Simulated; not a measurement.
Valence configurations of neutral livermorium (all share [Rn]). Method: Dirac Kohn-Sham, PBE, spin-unpolarised, spherical densities, finite nucleus; open shells fill j = l - 1/2 first; Fermi nuclear charge, rms radius 6.12 fm (estimated from 0.836 A^(1/3) + 0.57 fm); computed with a radial shooting solver on a logarithmic mesh with Libxc functionals. Energies are relative to 5f14 6d10 7s2 7p4; eigenvalues in eV.

| valence | E (eV) | e(5f5/2) | e(5f7/2) | e(6d3/2) | e(6d5/2) | e(7p1/2) |
|---|---|---|---|---|---|---|
| 5f14 6d10 7s2 7p4 | 0.000 | -127.01 | -118.48 | -27.961 | -22.424 | -9.726 |
| 5f14 6d10 7p6 | 34.826 | -132.31 | -123.78 | -32.665 | -26.955 | -12.564 |
| 5f14 6d10 7s1 7p5 | 16.974 | -129.73 | -121.20 | -30.394 | -24.770 | -11.210 |
| 5f13 6d10 7s2 7p5 | 120.60 | -139.61 | -130.90 | -33.450 | -27.401 | -11.823 |
| 5f13.5 6d10 7s2 7p4.5 | 58.873 | -133.30 | -124.68 | -30.705 | -24.911 | -10.783 |
| 5f14 6d10 7s1.5 7p4.5 | 8.372 | -128.39 | -119.86 | -29.202 | -23.621 | -10.487 |
| 5f13 6d10 7s1.5 7p5.5 | 129.89 | -140.93 | -132.23 | -34.625 | -28.534 | -12.531 |
| 5f14 6d9 7s2 7p5 | 20.159 | -131.94 | -123.41 | -31.766 | -26.015 | -11.629 |
| 5f14 6d8 7s2 7p6 | 42.899 | -136.82 | -128.27 | -35.437 | -29.475 | -13.425 |
| 5f14 6d9 7s1 7p6 | 38.559 | -134.54 | -126.00 | -34.043 | -28.207 | -12.991 |

A standard periodic table (an extrapolation for this element) lists [Rn] 5f14 6d10 7s2 7p4 as the ground configuration; this level of theory agrees among the configurations tried. The energies are those of spherical spin-averaged densities, not of single terms.

Run times: 10 timed runs behind this took 0.19 to 0.2 s of wall time each (median 0.19 s), on one thread (processor not recorded).
